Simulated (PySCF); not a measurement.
Species: C4H5N2O (charge -1).
SMILES with atom numbers: `[CH3:1][O:2][c:3]1[cH:4][n:5][n-:6][cH:7]1`

Geometry (GFN2-xTB, Å), atoms numbered from 1 in this order:
```xyz
12
C4H5N2O angstrom
C      1.920   -0.079   -0.092
O      0.926    0.883   -0.193
C     -0.381    0.364   -0.041
C     -1.555    1.112   -0.033
N     -2.604    0.300    0.127
N     -2.160   -0.955    0.226
C     -0.824   -0.943    0.128
H      2.880    0.437   -0.204
H      1.834   -0.846   -0.877
H      1.901   -0.590    0.883
H     -1.675    2.180   -0.135
H     -0.259   -1.864    0.184
```

Definitions: NICS(0) = −σiso at the ring centroid; NICS(1) = −σiso and NICS(1)zz = −σzz at ±1 Å along the ring normal z. Level: GIAO PBE0/pcSseg-1 (PySCF, non-relativistic, gas phase) on the GFN2-xTB geometry, one conformer.

Ring bond lengths (Å), with Mayer bond orders in brackets: C3–C4 1.392 (1.39), C4–N5 1.337 (1.47), N5–N6 1.335 (1.34), N6–C7 1.339 (1.45), C7–C3 1.391 (1.34).

Problem. Give the NICS values of each ring in ppm.

Solution. 
```json
{"ring": "C3–C4–N5–N6–C7", "type": "5-membered ring with 2 N; formal bonds all aromatic", "NICS(0)": "-13.1", "NICS(1), two faces": "-12.7 / -12.6", "NICS(1)zz, two faces": "-33.1 / -33.0", "rms pucker (Å)": "0.00", "centre to ring atoms, mean (Å)": "1.16"}
```

Problem. What do they say, and how far can they be read as aromaticity?

Solution. 
- C3–C4–N5–N6–C7: mean NICS(1)zz -33.1 ppm, shielded. For a flat ring without four-coordinate atoms the NICS criterion counts such a value as aromatic.

Problem. How equal are the bonds by HOMA? HOMA = 1 − mean of α(R − Ropt)² over the ring bonds, with Krygowski's 1993 parameters (CC: Ropt 1.388 Å, α 257.7 Å⁻²; CN: Ropt 1.334 Å, α 93.52 Å⁻²; NN: Ropt 1.309 Å, α 130.33 Å⁻²).

Solution. 
- C3–C4–N5–N6–C7: HOMA 0.98; the largest term is that of N5–N6, α(R − Ropt)² = 0.09. The geometric and the magnetic index point the same way.

Problem. At the second NICS(1) probe listed for ring C3–C4–N5–N6–C7, 1 Å off the ring, what do the in-plane components average?

Solution. The isotropic value is a third of the trace: (3 × -12.6 − (-33.0))/2 = -2.4 ppm.

Problem. Give the inner angles of the rings and the Hirshfeld charges of the ring atoms.

Solution. 
- C3–C4–N5–N6–C7: C3 103.6° (-0.043 e), C4 109.6° (-0.139 e), N5 108.6° (-0.260 e), N6 108.6° (-0.266 e), C7 109.6° (-0.141 e); sum 540.0° against 540° for a flat convex ring.

Problem. What are the shieldings of the ring atoms and their hydrogens in the same run (means over atoms taken as equivalent)?

Solution. 
```
   atoms                          environment  σ isotropic (ppm)  principal values of the symmetric part, first atom (ppm)
      C3       aromatic carbon bearing oxygen               32.9                                          -7.8, 27.8, 78.7
 C4 (×2)  aromatic CH next to a ring nitrogen               67.9                                        -20.6, 85.7, 128.2
 N5 (×2)           nitrogen bonded to C and N              -94.0                                     -322.8, -159.7, 188.4
H11 (×2)                    aromatic hydrogen              24.79                                          23.3, 24.0, 26.9
```

Time and hardware: the PBE0/pcSseg-1 NMR shielding run behind this (12 atoms in its input) took 18 s of wall time on one thread of Intel Xeon Platinum 8488C, with a peak memory of 0.71 GiB. The host was shared, so the time is rough.
